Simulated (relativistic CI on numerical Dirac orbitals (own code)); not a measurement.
## Electric-dipole transitions in Ds XLII

Calculated at this level of theory: Dirac-Coulomb-Breit CI, orbitals from a KLI potential per configuration, QED by a radiative potential, unscaled Slater integrals (own radial code, finite nucleus).

Configurations in the expansion (outside the closed core [Kr] 4d10 4f14): 5s2 5p6 5d, 5s2 5p6 5f, 5s2 5p5 5d2, 5s2 5p6 5g, 5s2 5p5 5d 5f, 5s2 5p6 6s, 5s 5p6 5d2, 5s2 5p5 5d 5g, 5s2 5p6 6p, 5s 5p6 5d 5f, 5s2 5p6 6d, 5s2 5p5 5d 6s, 5s 5p6 5d 5g, 5s2 5p6 6f, 5s2 5p5 5d 6p, 5s2 5p6 7s, 5s2 5p6 6g, 5s2 5p6 7p, 5s 5p6 5f 6s, 5p6 5d3, 5p5 5d4, 5p5 5d3 5f, 5p6 5d 5f2, 5p6 5f3, 5p5 5d2 5f2, 5p6 5f2 5g, 5p5 5d 5f3, 5p6 5f2 6s, 5s 5p6 5f2, 5s 5p5 5f3. Double excitations out of closed p, d and f shells are left out; levels of such configurations are missing from the list, as are those of other unlisted configurations, and high levels can miss mixing partners. These lack a partner that the ground configuration has and come out too high: 5s2 5p5 5d 5g, 5s2 5p5 5d 6s, 5s2 5p5 5d 6p, 5s2 5p6 6p, 5s2 5p6 6d.

| λ vac (nm) | Lower | Upper | A (s⁻¹) | E lower (eV) | E upper (eV) |
| --- | --- | --- | --- | --- | --- |
| 3.0523 | 5s2 5p6 5d 2D_3/2 [1] | 5s2 5p5 5d2 2D°_3/2 [47] | 1.20e+13 | 0.000 | 406.203 |
| 3.0695 | 5s2 5p6 5d 2D_5/2 [2] | 5s2 5p5 5d2 2P°_3/2 [84] | 7.70e+12 | 37.489 | 441.415 |
| 3.0769 | 5s2 5p6 5d 2D_5/2 [2] | 5s2 5p5 5d2 2F°_7/2 [82] | 7.99e+12 | 37.489 | 440.434 |
| 3.0901 | 5s2 5p6 5d 2D_5/2 [2] | 5s2 5p5 5d2 2D°_5/2 [78] | 8.14e+12 | 37.489 | 438.718 |
| 3.5670 | 5s2 5p5 5d2 4G°_9/2 [9] | 5s 5p6 5d2 4F_7/2 [152] | 3.45e+12 | 194.673 | 542.262 |
| 4.9371 | 5s2 5p6 5d 2D_3/2 [1] | 5s2 5p6 5f 2F°_5/2 [30] | 3.61e+12 | 0.000 | 251.130 |
| 4.9408 | 5s2 5p5 5d2 4F°_5/2 [5] | 5s2 5p5 5d 5f 2G_7/2 [53] | 1.95e+12 | 160.352 | 411.294 |
| 4.9754 | 5s2 5p5 5d2 4D°_3/2 [3] | 5s2 5p5 5d 5f 4F_5/2 [48] | 1.74e+12 | 157.048 | 406.240 |
| 4.9910 | 5s2 5p5 5d2 2G°_7/2 [6] | 5s2 5p5 5d 5f 4G_9/2 [51] | 1.68e+12 | 161.482 | 409.899 |
| 5.0246 | 5s2 5p5 5d2 2G°_9/2 [19] | 5s2 5p5 5d 5f 2H_11/2 [102] | 2.26e+12 | 205.350 | 452.102 |
| 5.0338 | 5s2 5p5 5d2 2H°_11/2 [13] | 5s2 5p5 5d 5f 4H_13/2 [91] | 2.44e+12 | 198.451 | 444.753 |
| 5.0504 | 5s2 5p5 5d2 4G°_9/2 [9] | 5s2 5p5 5d 5f 2H_11/2 [81] | 1.47e+12 | 194.673 | 440.168 |
| 5.4534 | 5s2 5p5 5d2 4F°_9/2 [26] | 5s2 5p5 5d 5f 2H_11/2 [113] | 2.24e+12 | 236.093 | 463.447 |
| 5.4763 | 5s2 5p5 5d2 4G°_11/2 [23] | 5s2 5p5 5d 5f 2I_13/2 [107] | 2.39e+12 | 231.909 | 458.312 |
| 5.5136 | 5s2 5p6 5d 2D_5/2 [2] | 5s2 5p6 5f 2F°_7/2 [33] | 2.35e+12 | 37.489 | 262.360 |
| 5.5428 | 5s2 5p6 5f 2F°_5/2 [30] | 5s2 5p5 5d 5f 2F_7/2 [124] | 3.35e+12 | 251.130 | 474.816 |
| 5.5533 | 5s2 5p6 5d 2D_5/2 [2] | 5s2 5p5 5d2 2D°_5/2 [32] | 2.72e+12 | 37.489 | 260.749 |
| 5.6332 | 5s2 5p6 5d 2D_5/2 [2] | 5s2 5p5 5d2 2P°_3/2 [31] | 2.03e+12 | 37.489 | 257.585 |
| 5.7024 | 5s2 5p6 5f 2F°_7/2 [33] | 5s2 5p5 5d 5f 2G_9/2 [129] | 4.00e+12 | 262.360 | 479.784 |
| 5.7042 | 5s2 5p6 5d 2D_3/2 [1] | 5s2 5p5 5d2 2D°_3/2 [21] | 1.96e+12 | 0.000 | 217.355 |

Terms are leading LS components. Brackets give the number of a level in order of energy, since labels repeat. The list gives strong lines, with weight on those to low levels, without lines whose two gauges differ by over a factor of 2.5, among the lowest 400 of 7543 levels, so that lines to higher ones, which can be the strongest, are missing. Levels whose partners in the same complex of configurations lie outside the list can be far off, and so can their lines. Rates are taken at the computed energies, electric ones in the length gauge.

At this charge energies of transitions that change n are usually good to better than 1 %, and those within a shell (Δn = 0) to a few per cent.

LS names give the leading component of a level, which can be under half, so a name can repeat, a term be missing and a line seem to break the LS rules.

Run time: the calculation behind this took 14 s on one thread of Arm Neoverse V1. The host was shared, so the time is rough.
